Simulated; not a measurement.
Relaxation of KF (multiplicity 1; pre-relaxed with r2SCANh/def2-TZVP). Method: frozen-core MP2/def2-TZVP, restricted.

Input:
```yaml
crystal:
  periodic: [false, false, false]
  atoms:
    - { symbol: K, position_ang: [-0.584968, -0.488503, -0.787161] }
    - { symbol: F, position_ang: [0.584968, 0.488503, 0.787161] }
basis:
  gaussian: { orbitals: def2-TZVP }
correlation:
  method: mp2
scf:
  omitted_lower_state_checks: [cluster_reference, increment]
magnetization:
  spin_polarized: false
relax:
  f_tol: 0.004
  max_steps: 150
  escape_saddle: false
```

Output:

```
[...]
these checks for a lower state are left out or cut short: cluster_reference, increment
integrals: 0.01 GiB planned
562 factors; integrals over basis functions are off by at most 3.8e-4 eV
mean field: 0.10 GiB planned
mean field evaluation 1: about -19009.0488 eV, gradient 4.1e1 eV
mean field evaluation 2: about -19009.0494 eV, gradient 4.1e1 eV
mean field evaluation 4: about -19011.8706 eV, gradient 1.2e0 eV
mean field evaluation 8: about -19011.8737 eV, gradient 3.0e-4 eV
mean field -19011.87369638 eV, -698.6734716311 hartree, gradient 1.2e-6 eV, S^2 0.000000; 0 other end points of the search recorded, 0 dependent functions left out
6 core orbitals not correlated
reference -19011.87369638 eV, -698.6734716311 hartree; 8, 8 occupied and 50, 50 virtual orbitals, 562 factors
densities: 0.08 GiB planned
second order -11.72710985 eV of doubles, -0.00000000 eV of singles
the calculation of the forces begins
relax step   1: F+E_penalty+E_count = -19023.60080623 eV  Δ(F+E_penalty+E_count) = +0.000e0 eV  max|allowed force component| = 1.749e-1 eV/Å  Δτ_max = 0.0000 Å  (37 SCF iters, accepted)
these checks for a lower state are left out or cut short: starts, cluster_reference, orbital_swaps, neighbouring_geometries, increment
integrals: 0.01 GiB planned
562 factors; integrals over basis functions are off by at most 3.9e-4 eV
mean field: 0.10 GiB planned
mean field evaluation 16: about -19011.8778 eV, gradient 1.6e-2 eV
mean field -19011.87777522 eV, -698.6736215256 hartree, gradient 5.3e-6 eV, S^2 0.000000; 0 other end points of the search recorded, 0 dependent functions left out
6 core orbitals not correlated
reference -19011.87777522 eV, -698.6736215256 hartree; 8, 8 occupied and 50, 50 virtual orbitals, 562 factors
densities: 0.08 GiB planned
second order -11.72633686 eV of doubles, -0.00000000 eV of singles
the calculation of the forces begins
relax step   2: F+E_penalty+E_count = -19023.60411208 eV  Δ(F+E_penalty+E_count) = -3.306e-3 eV  max|allowed force component| = 7.427e-3 eV/Å  Δτ_max = 0.0132 Å  (32 SCF iters, accepted)
these checks for a lower state are left out or cut short: starts, cluster_reference, orbital_swaps, neighbouring_geometries, increment
integrals: 0.01 GiB planned
562 factors; integrals over basis functions are off by at most 3.9e-4 eV
mean field: 0.10 GiB planned
mean field -19011.87781474 eV, -698.6736229781 hartree, gradient 6.0e-6 eV, S^2 0.000000; 0 other end points of the search recorded, 0 dependent functions left out
6 core orbitals not correlated
reference -19011.87781474 eV, -698.6736229781 hartree; 8, 8 occupied and 50, 50 virtual orbitals, 562 factors
densities: 0.08 GiB planned
second order -11.72630383 eV of doubles, -0.00000000 eV of singles
the calculation of the forces begins
relax step   3: F+E_penalty+E_count = -19023.60411857 eV  Δ(F+E_penalty+E_count) = -6.490e-6 eV  max|allowed force component| = 2.168e-5 eV/Å  Δτ_max = 0.0006 Å  (23 SCF iters, accepted)
these checks for a lower state are left out or cut short: cluster_reference, increment
integrals: 0.01 GiB planned
562 factors; integrals over basis functions are off by at most 3.9e-4 eV
mean field: 0.10 GiB planned
mean field evaluation 32: about -19009.0610 eV, gradient 4.1e1 eV
mean field -19011.87781474 eV, -698.6736229781 hartree, gradient 6.0e-6 eV, S^2 0.000000; 1 other end points of the search recorded, 0 dependent functions left out
6 core orbitals not correlated
reference -19011.87781474 eV, -698.6736229781 hartree; 8, 8 occupied and 50, 50 virtual orbitals, 562 factors
densities: 0.08 GiB planned
second order -11.72630383 eV of doubles, -0.00000000 eV of singles
the calculation of the forces begins
Total energy: -19023.60411857 eV, -699.1045566953 hartree
Atom 0 at    -0.592373    -0.494687    -0.797125 Å, force     0.000016     0.000013     0.000022 eV/Å
Atom 1 at     0.592373     0.494687     0.797125 Å, force    -0.000016    -0.000013    -0.000022 eV/Å
Dipole moment:    -0.992545    -0.828868    -1.335616 e Å
Checks for a lower state left out: cluster_reference, increment
```

Vibrations at the relaxed geometry, end of the output:

```
integrals: 0.01 GiB planned
561 factors; integrals over basis functions are off by at most 4.3e-4 eV
mean field: 0.10 GiB planned
mean field -19011.87770774 eV, -698.6736190459 hartree, gradient 1.8e-6 eV, S^2 0.000000; 0 other end points of the search recorded, 0 dependent functions left out
6 core orbitals not correlated
reference -19011.87770774 eV, -698.6736190459 hartree; 8, 8 occupied and 50, 50 virtual orbitals, 561 factors
densities: 0.08 GiB planned
second order -11.72637158 eV of doubles, -0.00000000 eV of singles
the calculation of the forces begins
Total energy: -19023.60410528 eV, -699.1045562069 hartree
Atom 0 at    -0.592373    -0.494687    -0.797125 Å, force     0.000009     0.000007     0.000011 eV/Å
Atom 1 at     0.592373     0.494687     0.797125 Å, force    -0.000009    -0.000007    -0.000011 eV/Å
Dipole moment:    -0.992545    -0.828868    -1.335616 e Å
Vibrations: 419.93 cm⁻¹, zero-point energy 0.026032 eV
Checks for a lower state left out: cluster_reference, increment
```

Outcome: the intended bonds are there; minimum. Frozen core orbitals: 6, fewer than the noble-gas cores hold. No other multiplicity that converged ends lower. Bonds are judged by distance (1.2 times the sum of covalent radii, 1.32 for bridging hydrogen, 1.5 where pieces are held stiffly; atoms across a flat four-ring of two O, N, S or halogen bridges, and doubly bridged s-block atoms, are not joined).
